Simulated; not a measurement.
Reactions of AlFGeH₅N, SMILES `[NH2][AlH][GeH2][F]`.

Gas-phase electronic energies from the program, PBE0-D4/def2-TZVP geometries. CBS: MP2 limit from def2 TZ/QZ plus the TZ coupled-cluster correction, frozen cores. This one scheme is used for every species. Functionals use def2-TZVPP. Open shells (•) are unrestricted, without spin–orbit coupling. For Ge, Se outer-core shells are correlated without core-valence functions, which leaves a few kJ/mol of doubt a bond. Scalar relativity is left out up to krypton. Each species was taken in one conformer, which may not be the lowest.

```tsv
reaction	HF/CBS(def2) (kJ/mol)	B2PLYP (kJ/mol)	ωB97X-V (kJ/mol)
`[NH2][AlH][GeH2][F]` + `BCS` → `BC[S][GeH2][F]` + `[NH2][AlH2]`	-36	-31	-31
`[NH2][AlH][GeH2][F]` + H₂Se → `[NH2][AlH][SeH]` + `[F][GeH3]`	-107	-94	-92
`[NH2][AlH][GeH2][F]` + CH₃OH → `C[O][AlH][NH2]` + `[F][GeH3]`	-125	-110	-105
`[NH2][AlH][GeH2][F]` + `[OH][GeH3]` → `[F][GeH2][O][GeH3]` + `[NH2][AlH2]`	-51	-32	-31
`[NH2][AlH][GeH2][F]` → `[NH2][AlH]`• + `[F][GeH2]`•	215	291	311
`[NH2][AlH][GeH2][F]` + `FC(F)F` → `[F][GeH2][C](F)(F)F` + `[NH2][AlH2]`	78	74	69
```

Question: Give the CCSD(T)/CBS values in the same order. (Estimate.)

Answer: Computed: -31, -96, -104, -30, 315, 75 kJ/mol.

Largest T1 diagnostic: 0.015, for `[NH2][AlH]`•.

Wall-clock times of runs on species here (3 to 11 atoms): PBE0-D4/def2-TZVPP single point (15 runs), 0.4 to 5.5 s each; PBE0-D4/def2-TZVP vibrational analysis (12 runs), 4.5 s to 2.3 min each. They ran on 2 to 4 threads of various AMD EPYC, Arm Neoverse and Intel Xeon processors (where recorded). Some hosts were shared, and the program was a development build.
